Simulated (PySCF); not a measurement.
**Two-component Hartree-Fock for At (astatine, neutral)**

Start: [Xe] 4f14 5d10 6s2 6p5; 6p1/2 filled at m_j = -1/2, +1/2; 6p3/2 filled at m_j = -1/2, +1/2, +3/2. Calculated with PySCF 2.14 in x2c-TZVPall-2c with one added diffuse shell each of s, p, d, f type (12s12p10d4f, 126 functions): generalised Hartree-Fock with the X2C-1e Hamiltonian and a Gaussian nucleus; one run each with spin-orbit coupling (SO) switched off, then screened by Boettger's factors.

```json
{"spinor shell": "1s1/2", "electrons": "2", "ε, spin-free (eV)": "-96289.1", "ε, screened SO (eV)": "-96240.4", "weight of nominal j (screened SO)": "1.000", "rms radius, screened SO (bohr)": "0.0172"}
{"spinor shell": "2s1/2", "electrons": "2", "ε, spin-free (eV)": "-17621.9", "ε, screened SO (eV)": "-17606.3", "weight of nominal j (screened SO)": "1.000", "rms radius, screened SO (bohr)": "0.0694"}
{"spinor shell": "2p1/2", "electrons": "2", "ε, spin-free (eV)": "-15014.6", "ε, screened SO (eV)": "-16905.9", "weight of nominal j (screened SO)": "1.000", "rms radius, screened SO (bohr)": "0.0585"}
{"spinor shell": "2p3/2", "electrons": "4", "ε, spin-free (eV)": "-15014.6", "ε, screened SO (eV)": "-14301.8", "weight of nominal j (screened SO)": "1.000", "rms radius, screened SO (bohr)": "0.0672"}
{"spinor shell": "3s1/2", "electrons": "2", "ε, spin-free (eV)": "-4376.3", "ε, screened SO (eV)": "-4370.9", "weight of nominal j (screened SO)": "1.000", "rms radius, screened SO (bohr)": "0.177"}
{"spinor shell": "3p1/2", "electrons": "2", "ε, spin-free (eV)": "-3626.1", "ε, screened SO (eV)": "-4054.9", "weight of nominal j (screened SO)": "1.000", "rms radius, screened SO (bohr)": "0.169"}
{"spinor shell": "3p3/2", "electrons": "4", "ε, spin-free (eV)": "-3626.1", "ε, screened SO (eV)": "-3460.1", "weight of nominal j (screened SO)": "1.000", "rms radius, screened SO (bohr)": "0.186"}
{"spinor shell": "3d3/2", "electrons": "4", "ε, spin-free (eV)": "-2879.2", "ε, screened SO (eV)": "-2951.5", "weight of nominal j (screened SO)": "1.000", "rms radius, screened SO (bohr)": "0.163"}
{"spinor shell": "3d5/2", "electrons": "6", "ε, spin-free (eV)": "-2879.2", "ε, screened SO (eV)": "-2826.7", "weight of nominal j (screened SO)": "1.000", "rms radius, screened SO (bohr)": "0.167"}
{"spinor shell": "4s1/2", "electrons": "2", "ε, spin-free (eV)": "-1072.3", "ε, screened SO (eV)": "-1070.4", "weight of nominal j (screened SO)": "1.000", "rms radius, screened SO (bohr)": "0.386"}
{"spinor shell": "4p1/2", "electrons": "2", "ε, spin-free (eV)": "-822.61", "ε, screened SO (eV)": "-930.68", "weight of nominal j (screened SO)": "1.000", "rms radius, screened SO (bohr)": "0.388"}
{"spinor shell": "4d3/2", "electrons": "4", "ε, spin-free (eV)": "-537.10", "ε, screened SO (eV)": "-553.40", "weight of nominal j (screened SO)": "1.000", "rms radius, screened SO (bohr)": "0.429"}
{"spinor shell": "4d5/2", "electrons": "6", "ε, spin-free (eV)": "-537.10", "ε, screened SO (eV)": "-524.53", "weight of nominal j (screened SO)": "1.000", "rms radius, screened SO (bohr)": "0.440"}
{"spinor shell": "4f5/2", "electrons": "6", "ε, spin-free (eV)": "-223.81", "ε, screened SO (eV)": "-226.44", "weight of nominal j (screened SO)": "1.000", "rms radius, screened SO (bohr)": "0.452"}
{"spinor shell": "4f7/2", "electrons": "8", "ε, spin-free (eV)": "-223.81", "ε, screened SO (eV)": "-219.93", "weight of nominal j (screened SO)": "1.000", "rms radius, screened SO (bohr)": "0.455"}
{"spinor shell": "5s1/2", "electrons": "2", "ε, spin-free (eV)": "-212.94", "ε, screened SO (eV)": "-212.25", "weight of nominal j (screened SO)": "1.000", "rms radius, screened SO (bohr)": "0.843"}
{"spinor shell": "5p1/2", "electrons": "2", "ε, spin-free (eV)": "-138.31", "ε, screened SO (eV)": "-159.97", "weight of nominal j (screened SO)": "1.000", "rms radius, screened SO (bohr)": "0.897"}
{"spinor shell": "5p3/2", "electrons": "4", "ε, spin-free (eV)": "-138.31", "ε, screened SO (eV)": "-129.35", "weight of nominal j (screened SO)": "1.000", "rms radius, screened SO (bohr)": "0.979"}
{"spinor shell": "5d3/2", "electrons": "4", "ε, spin-free (eV)": "-49.826", "ε, screened SO (eV)": "-52.022", "weight of nominal j (screened SO)": "1.000", "rms radius, screened SO (bohr)": "1.18"}
{"spinor shell": "5d5/2", "electrons": "6", "ε, spin-free (eV)": "-49.826", "ε, screened SO (eV)": "-47.640", "weight of nominal j (screened SO)": "1.000", "rms radius, screened SO (bohr)": "1.22"}
{"spinor shell": "6s1/2", "electrons": "2", "ε, spin-free (eV)": "-25.582", "ε, screened SO (eV)": "-25.410", "weight of nominal j (screened SO)": "1.000", "rms radius, screened SO (bohr)": "2.14"}
{"spinor shell": "6p1/2", "electrons": "2", "ε, spin-free (eV)": "-10.313", "ε, screened SO (eV)": "-12.700", "weight of nominal j (screened SO)": "0.987", "rms radius, screened SO (bohr)": "2.57"}
{"spinor shell": "6p3/2", "electrons": "3", "ε, spin-free (eV)": "-10.313", "ε, screened SO (eV)": "-9.237", "weight of nominal j (screened SO)": "0.991", "rms radius, screened SO (bohr)": "2.95"}
```

Task: Where does 4p3/2 lie, and what is the 4p spin-orbit splitting (screened SO)?

Result: At -780.06 eV, 150.62 eV above 4p1/2.

```
   quantity     spin-free   screened SO
E (hartree)  -22849.35783  -22897.88731
        M_J           3/2           3/2
       ⟨J²⟩         3.765         3.763
       ⟨L²⟩         2.010         2.293
       ⟨S²⟩         0.754         1.042
```

Each row is a mean over spinors that exchange with the open shell spreads, by up to 1.975 eV (6s1/2).

Breit and QED terms are absent; they matter most for the inner s and p1/2 levels.

Densities and radii are taken from the X2C orbitals without a picture-change correction, which distorts them close to the nucleus.

Without spin-orbit coupling the j labels of p, d and f shells carry no meaning; the spin-free column gives the mean over the occupied spinors of each nl shell.

Two timed runs behind this needed 9.8 s of wall time each, on one thread of Arm Neoverse V2. The hosts were shared with other jobs, which can slow a run. Work shared with other runs, such as the integrals, isn't counted.
